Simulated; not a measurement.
Species: Te0.5+. Configuration: [Kr] 4d10 5s2 5p(up 3, down 0.5) (fractional occupations, a model configuration). All-electron calculation, scalar-relativistic Kohn-Sham, PBE, spin-polarised, spherical densities, point nucleus. Program: a radial shooting solver on a logarithmic mesh with Libxc functionals.

Unscreened Slater integrals over Kohn-Sham orbitals (cm^-1). They are taken over the spin-up orbitals.

| integral | value |
|---|---|
| F0(5p,5p) | 77838 |
| F2(5p,5p) | 41598 |
| F0(5p,5s) | 85238 |
| G1(5p,5s) | 55435 |
| F0(5p,4d) | 98438 |
| F2(5p,4d) | 25520 |
| G1(5p,4d) | 8093.6 |
| G3(5p,4d) | 7300.0 |
| F0(5s,5s) | 95825 |
| F0(5s,4d) | 117790 |
| G2(5s,4d) | 14606 |
| F0(4d,4d) | 203820 |
| F2(4d,4d) | 102740 |
| F4(4d,4d) | 67942 |

Derived for the open shells (J is the average intra-shell exchange parameter used in DFT+U). 5p: J = F2/5 = 8320 cm^-1.

Time and hardware: the run behind this needed 0.29 s of wall time on one thread (processor not recorded).
